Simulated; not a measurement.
`[SiH3][SiH]1[CH2][GeH2]1` + `[OH][Mg][N]([SiH3])[SiH3]` → `[SiH3][O][Mg][N]([SiH3])[SiH3]` + `[CH2]1[SiH2][GeH2]1`  (cleavage of the Si–Si bond)

Computed with an electronic-structure code on PBE0-D4/def2-TZVP structures; ΔE is electronic, products minus reactants. CCSD(T)/CBS adds triple-zeta CCSD(T) − MP2 to the extrapolated MP2 energy (def2 sets, frozen cores). DFT in def2-TZVPP. For Ge, Mg outer-core shells are correlated without core-valence functions, which leaves a few kJ/mol of doubt a bond. Scalar relativity is left out up to krypton. One conformer a species, not always the lowest.

`[SiH3][SiH]1[CH2][GeH2]1`:

Cartesian coordinates in Å:
```
Si 0.863 -1.896 0.738
Si 0.554 -0.054 -0.642
C 0.063 1.574 0.188
Ge -1.537 0.903 -0.800
H -0.172 -1.841 1.805
H 2.207 -1.894 1.377
H 0.702 -3.158 -0.031
H 1.478 0.077 -1.797
H -0.013 1.593 1.272
H 0.510 2.485 -0.202
H -2.697 0.452 0.088
H -1.956 1.759 -1.995
```

`[OH][Mg][N]([SiH3])[SiH3]`:

Cartesian coordinates in Å:
```
O -3.190 0.778 -1.060
Mg -1.565 0.369 -0.540
N 0.203 -0.041 0.078
Si 0.382 -1.429 1.061
Si 1.465 1.009 -0.402
H -4.011 0.852 -1.526
H 1.275 -2.468 0.471
H 0.896 -1.129 2.429
H -0.978 -2.041 1.216
H 0.853 2.078 -1.255
H 2.522 0.339 -1.213
H 2.146 1.683 0.741
```

`[SiH3][O][Mg][N]([SiH3])[SiH3]`:

Cartesian coordinates in Å:
```
Si 0.254 3.311 -2.051
O 0.147 1.940 -1.209
Mg 0.031 0.427 -0.271
N -0.091 -1.193 0.737
Si 1.183 -2.319 0.548
Si -1.465 -1.372 1.740
H -0.411 3.183 -3.381
H -0.397 4.442 -1.327
H 1.677 3.689 -2.292
H 0.741 -3.633 0.001
H 1.933 -2.588 1.808
H 2.148 -1.722 -0.434
H -2.319 -2.539 1.377
H -2.294 -0.134 1.566
H -1.136 -1.491 3.189
```

`[CH2]1[SiH2][GeH2]1`:

Z-matrix (Å, degrees):
```
C
Ge 1 2.007
Si 1 1.880 2 72.4
H 1 1.087 2 115.8 3 113.1
H 1 1.087 2 115.8 3 -113.1
H 2 1.529 1 114.5 3 -112.7
H 2 1.529 1 114.5 3 112.8
H 3 1.482 1 117.1 2 110.7
H 3 1.482 1 117.1 2 -110.7
```

```tsv
level	ΔE (kJ/mol)
PBE0-D4	-89.8
PBE	-84.5
r2SCAN	-101.4
MP2/def2-TZVPP	-111.1
```

What does CCSD(T)/CBS give? (Best estimate.)

Computed: -109.7 kJ/mol. The listed levels differ from it by 19.9, 25.2, 8.3, -1.4 kJ/mol.

Largest T1 diagnostic among the species: 0.013.

From PBE to PBE0 (25 % exact exchange), in def2-TZVPP and without D4, ΔE moves by −8.2 kJ/mol. In def2-TZVPP, CCSD(T) changes the Hartree–Fock value by +29.5 kJ/mol (the triples alone add +4.3 kJ/mol) and MP2 changes it by +26.5 kJ/mol.

CCSD(T)/CBS has its own doubt, a few kJ/mol and more with outer-core shells, so smaller differences from it don't rank the levels.

Wall times of runs on species here (9 to 15 atoms): PBE0-D4/def2-TZVPP single point (4 runs), 2 to 4.5 s each on 2 to 4 threads, plus one NVIDIA H100 GPU for one of the runs; PBE0-D4/def2-TZVP relaxation (4 runs), 15 to 38 s each on 2 to 4 threads, plus one NVIDIA H100 GPU for one of the runs; CCSD(T)/def2-TZVPP single point (4 runs), 9 s to 3.9 min each on 2 to 4 threads, plus one NVIDIA H100 GPU for one of the runs; PBE0-D4/def2-TZVP vibrational analysis (3 runs), 2 to 2.2 min each on 2 to 4 threads, plus one NVIDIA H100 GPU for one of the runs. They ran on Arm Neoverse V2 or Intel Xeon 6975P-C (where recorded). Some hosts and some GPUs were shared, and the program was a development build.
